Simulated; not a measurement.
Harmonic frequencies (cm⁻¹) at PBE0-D4/def2-TZVP from the program: 137, 166, 200, 237, 238, 347, 570, 637, 704, 710, 1023, 1069, 1227, 1411, 1421, 3040, 3132, 3146.

(1) Which molecule is it?
A. `[CH3][W]([F])(=[S])=[S]`
B. `[NH]=[W](=[NH])([OH])[Cl]`
C. `[CH3][W](=[O])(=[O])[F]`
D. `[CH3][W](=[O])(=[S])[Cl]`

Answers

(1) C.

Wall-clock times of runs on species here: PBE0-D4/def2-TZVP vibrational analysis (4 runs), 67 s to 2.2 min each. They ran on 4 threads of Arm Neoverse V2 or Intel Xeon Platinum 8488C. Shared hosts; development build.
